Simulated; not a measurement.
Reaction (ligand exchange at a Ge–O bond): `B[O][GeH3]` + `C=CN[SiH2]Cl` → `C=C[N]([GeH3])[SiH2]Cl` + `BO`

Program: an electronic-structure code. Geometries: PBE0-D4/def2-TZVP. ΔE: electronic, gas phase. CCSD(T)/CBS is the MP2 limit (def2-TZVPP, def2-QZVPP) plus CCSD(T) − MP2 in def2-TZVPP, frozen cores. This one scheme is used for every species. Functionals use def2-TZVPP. B3LYP here is the variant with VWN-RPA as its local correlation; programs differ in this. For Ge outer-core shells are correlated without core-valence functions, which leaves a few kJ/mol of doubt a bond. Scalar relativity is left out up to krypton. One conformer a species, not always the lowest.

```
             level  ΔE (kJ/mol)
            PBE-D4         12.3
          B3LYP-D4         16.4
           ωB97M-V         14.8
            B2PLYP         21.6
               PBE         20.6
            r2SCAN         19.5
     HF/def2-TZVPP         37.3
SCS-MP2/def2-QZVPP         12.8
```

Problem. What does CCSD(T)/CBS give? (An estimate is asked.)

Solution. Computed: +8.2 kJ/mol. The listed levels differ from it by 4.1, 8.2, 6.6, 13.4, 12.4, 11.3, 29.1, 4.6 kJ/mol.

Largest T1 diagnostic among the species: 0.014.

The D4 term adds −13.4 kJ/mol with B3LYP and −7.5 kJ/mol with PBE0; it sums over pairs of atoms, weighted by their polarisabilities, and B3LYP, whose exchange is more repulsive, gets the larger term. In def2-TZVPP, CCSD(T) changes the Hartree–Fock value by −27.1 kJ/mol (the triples alone add −3.9 kJ/mol) and MP2 changes it by −31.0 kJ/mol.

CCSD(T)/CBS has its own doubt, a few kJ/mol and more with outer-core shells, so smaller differences from it don't rank the levels.

Wall-clock times of runs on species here (5 to 14 atoms): PBE0-D4/def2-TZVPP single point (4 runs), 0.65 to 9 s each on 2 to 4 threads, plus one NVIDIA H100 GPU for one of the runs; PBE0-D4/def2-TZVP vibrational analysis (3 runs), 13 to 89 s each on 2 to 4 threads. They ran on AMD EPYC 7R13 or Arm Neoverse V1 (where recorded). Some hosts and some GPUs were shared, and the program was a development build.
